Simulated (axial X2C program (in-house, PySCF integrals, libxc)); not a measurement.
Spin–orbit effects down a group: molecules with Be (ions), HF

All values come from calculations with an in-house all-electron X2C program for linear molecules (integrals from PySCF), spin-free (one-electron X2C) or two-component (2c: spin–orbit coupling with atomic mean-field Coulomb and Gaunt terms, which also bring small scalar terms), in Dyall basis sets with cores contracted in-house; open shells are unrestricted.

Basis sets: At dyall-cv3z, Be dyall-cv3z, Br dyall-cv3z, Cl dyall-av3z, F dyall-av3z, I dyall-cv3z.

| molecule | spin-free state | Re (Å) | ωe (cm⁻¹) | De (eV) | 2c state | Re 2c (Å) | ωe 2c (cm⁻¹) | De 2c (eV) |
| --- | --- | --- | --- | --- | --- | --- | --- | --- |
| BeF⁺ | M_S = 0, Λ = 0 | 1.300 | 1524.1 | 4.11 | Ω = 0 | 1.301 | 1523.9 | 4.10 |
| BeCl⁺ | M_S = 0, Λ = 0 | 1.719 | 1033.2 | 3.09 | Ω = 0 | 1.719 | 1032.9 | 3.03 |
| BeBr⁺ | ? | ? | ? | ? | ? | ? | ? | ? |
| BeI⁺ | M_S = 0, Λ = 0 | 2.079 | 747.3 | 2.18 | Ω = 0 | 2.084 | 736.4 | 1.89 |
| BeAt⁺ | M_S = 0, Λ = 0 | 2.169 | 679.3 | 1.98 | Ω = 0 | 2.217 | 581.9 | 1.37 |

Problem. Estimate the 2c Re and ωe of BeBr⁺ as the mean of its neighbours in the table.

Solution. Re ≈ 1.901 Å, ωe ≈ 884.7 cm⁻¹. The HF runs give the row below, so the estimate misses by 0.036 Å and 8.9 cm⁻¹.

```csv
molecule,spin-free state,Re (Å),ωe (cm⁻¹),De (eV),2c state,Re 2c (Å),ωe 2c (cm⁻¹),De 2c (eV)
BeBr⁺,"M_S = 0, Λ = 0",1.864,877.7,2.64,Ω = 0,1.865,875.8,2.48
```

Fragments in 2c: F + Be+, Cl + Be+, Br + Be+, I + Be+, At + Be+. Each entry is the lowest single determinant of a limited PBE0 search at one distance. De goes to single-determinant-based atoms at the same level (for ions the charge split of lowest energy) and is withheld (n/a) where an atom does not fit its ground term or J level. Main or longest-lived isotopes.

Cost: 10 timed runs behind this (inputs of 2 atoms) took 0.54 to 7.1 s of wall time each (median 1.9 s), on one thread of Arm Neoverse V1 or Intel Xeon Platinum 8488C (Sapphire Rapids). The hosts were shared, so the times are rough.
